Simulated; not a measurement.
The numbers below are computed, except where a source is named.
Sr XIX, configuration [Ar] 3d2.

Level of theory: Dirac Kohn-Sham, LDA (Slater exchange, VWN5 correlation), spin-unpolarised, spherical densities, finite nucleus; open shells are shared between the two j in proportion to 2j + 1; Fermi nuclear charge, rms radius 4.224 fm (a radial shooting solver on a logarithmic mesh with Libxc functionals).

Energy parts (hartree):
part                       energy
total                 -3001.66522
kinetic                3097.36744
electron-nucleus      -6764.73680
Hartree                 745.67958
exchange-correlation    -79.97544

Orbitals (lengths in bohr, moments of r in powers of bohr; r(max) is where P^2 peaks):
| orbital | occ. | eigenvalue (hartree) | r(max) | <r^4> |
|---|---|---|---|---|
| 1s1/2 | 2 | -608.4497 | 0.02557 | 0.00001108 |
| 2s1/2 | 2 | -102.9722 | 0.1452 | 0.002064 |
| 2p1/2 | 2 | -96.01643 | 0.1135 | 0.001390 |
| 2p3/2 | 4 | -93.49028 | 0.1170 | 0.001520 |
| 3s1/2 | 2 | -32.42222 | 0.4146 | 0.07913 |
| 3p1/2 | 2 | -29.95200 | 0.3985 | 0.07635 |
| 3p3/2 | 4 | -29.44926 | 0.4058 | 0.08121 |
| 3d3/2 | 0.8 | -25.42478 | 0.3325 | 0.06352 |
| 3d5/2 | 1.2 | -25.32217 | 0.3344 | 0.06466 |
| 4s1/2 | 0 | -15.19348 | 0.8936 | 1.189 |
| 4p1/2 | 0 | -14.23621 | 0.9016 | 1.273 |
| 4p3/2 | 0 | -14.07572 | 0.9130 | 1.330 |
| 4d3/2 | 0 | -12.58443 | 0.9042 | 1.403 |
| 4d5/2 | 0 | -12.55137 | 0.9073 | 1.419 |
| 4f5/2 | 0 | -11.16757 | 0.7656 | 1.115 |
| 4f7/2 | 0 | -11.15973 | 0.7666 | 1.120 |

The highest occupied level is 3d5/2 at -689.05 eV. The density falls to 0.001 e/bohr^3 at r = 1.27 bohr. Summed over all electrons, <r^2> = 2.442 bohr^2, which gives a Langevin (diamagnetic) susceptibility term of -1.93 x 10^-6 cm^3/mol. The electron density at the nucleus is 6.083e+04 e/bohr^3. For comparison, the ionisation energy in NIST's Atomic Spectra Database is 722 eV (theoretical). In exact Kohn-Sham theory the highest level is minus the ionisation energy, but local and semilocal functionals leave it too shallow, through self-interaction and a potential that decays too fast; potentials with the right tail come closer.

Beside tabulated values, note that spin-unpolarised runs miss the spin-polarisation part of the exchange energy of open shells.

Time and hardware: the calculation behind this took 0.11 s (wall time) on one thread (processor not recorded).
